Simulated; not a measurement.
Results of a calculation; reference values are marked as such.
Species: Pa35+. Configuration: [Kr] 4d10 4f10.

Level of theory: Dirac Kohn-Sham, LB94 model potential, spin-unpolarised, spherical densities, finite nucleus; open shells fill j = l - 1/2 first; Fermi nuclear charge, rms radius 5.6995 fm (a radial shooting solver on a logarithmic mesh with Libxc functionals).

Energy parts (eV):
part                   energy
kinetic             886493.60
electron-nucleus  -1800276.91
Hartree             200062.64
(The LB94 potential has no energy functional, so no total or exchange-correlation energy is given.)

Orbitals (lengths in bohr, moments of r in powers of bohr; <r^-3> diverges for s and p1/2; r(90%) holds 90 % of the orbital's charge):
orbital  occ.  eigenvalue (eV)  <r^-3>       <r^4>      <r>  r(90%)  small-component weight
1s1/2       2        -114211.8       -   2.068e-07  0.01386  0.0256                1.24e-01
2s1/2       2        -22257.63       -  0.00002814  0.05739  0.0907                2.93e-02
2p1/2       2        -21537.70       -  0.00001607  0.04647  0.0786                2.95e-02
2p3/2       4        -17883.23   34180  0.00002988  0.05657  0.0919                2.50e-02
3s1/2       2        -6496.019       -   0.0009904   0.1491   0.220                1.01e-02
3p1/2       2        -6161.662       -   0.0008379   0.1399   0.212                1.00e-02
3p3/2       4        -5318.228    8486    0.001308   0.1579   0.236                8.75e-03
3d3/2       4        -4776.102    1511   0.0008274   0.1362   0.211                8.64e-03
3d5/2       6        -4603.297    1170   0.0009405   0.1415   0.218                8.31e-03
4s1/2       2        -2469.785       -     0.01870   0.3190   0.456                3.79e-03
4p1/2       2        -2318.463       -     0.01871   0.3161   0.457                3.72e-03
4p3/2       4        -2087.104    2366     0.02727   0.3490   0.501                3.23e-03
4d3/2       4        -1842.200   404.9     0.02699   0.3418   0.503                3.06e-03
4d5/2       6        -1797.723   306.4     0.02980   0.3512   0.515                2.95e-03
4f5/2       6        -1482.319   79.55     0.02575   0.3293   0.501                2.67e-03
4f7/2       4        -1469.840   74.84     0.02689   0.3335   0.506                2.62e-03

The highest occupied level is 4f7/2 at -1469.8 eV. The density falls to 0.001 e/bohr^3 at r = 1.06 bohr. Summed over all electrons, <r^2> = 4.122 bohr^2, which gives a Langevin (diamagnetic) susceptibility term of -3.26 x 10^-6 cm^3/mol. For comparison, the ionisation energy in NIST's Atomic Spectra Database is 1450 eV (theoretical). In exact Kohn-Sham theory the highest level is minus the ionisation energy, but local and semilocal functionals leave it too shallow, through self-interaction and a potential that decays too fast; potentials with the right tail come closer. The electron density at the nucleus is 5.717e+06 e/bohr^3.

Beside tabulated values, note that spin-unpolarised runs miss the spin-polarisation part of the exchange energy of open shells.

Time and hardware: the calculation behind this took 0.13 s on one thread (processor not recorded).
